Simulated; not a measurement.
Gas-phase electronic energies from the program, PBE0-D4/def2-TZVP geometries. CCSD(T)/CBS is the MP2 limit (def2-TZVPP, def2-QZVPP) plus CCSD(T) − MP2 in def2-TZVPP, frozen cores. Functionals use def2-TZVPP. Each species was taken in one conformer, which may not be the lowest.

Consider the isomerisation: `[CH3][Al]1[CH2]O[SiH2]1` → `C=[C]([AlH2])[SiH2]O`.

CCSD(T)/CBS gives -41.7 kJ/mol.

(1) Another level gave -41.9 kJ/mol. Which?
A. CCSD(T)/def2-TZVPP
B. HF/def2-TZVPP
C. PBE0-D4/def2-TZVPP
D. r2SCAN/def2-TZVPP

Largest T1 diagnostic among the species: 0.013.

Answers

(1) A. CCSD(T)/def2-TZVPP -41.9, r2SCAN -21.0, HF/def2-TZVPP -75.8, PBE0-D4 -12.4 kJ/mol.

From PBE to PBE0 (25 % exact exchange), in def2-TZVPP and without D4, ΔE moves by −6.4 kJ/mol. In def2-TZVPP, CCSD(T) changes the Hartree–Fock value by +33.9 kJ/mol (the triples alone add +2.4 kJ/mol) and MP2 changes it by +31.0 kJ/mol. The D4 term adds −5.5 kJ/mol with B3LYP and −3.0 kJ/mol with PBE0; it sums over pairs of atoms, weighted by their polarisabilities, and B3LYP, whose exchange is more repulsive, gets the larger term.

B3LYP here is the variant with VWN-RPA as its local correlation; programs differ in this.

CCSD(T)/CBS has its own doubt, a few kJ/mol and more with outer-core shells, so smaller differences from it don't rank the levels.

Wall times of runs on species here (12 atoms): PBE0-D4/def2-TZVPP single point (2 runs), 3.5 to 5.5 s each; MP2/def2-QZVPP single point (2 runs), 25 to 42 s each; PBE0-D4/def2-TZVP vibrational analysis, 2.9 min; CCSD(T)/def2-TZVPP single point (2 runs), 2.6 to 3.5 min each. They ran on 4 threads of Arm Neoverse V1 (where recorded). Some hosts were shared, so the times are rough. The program was a development build.
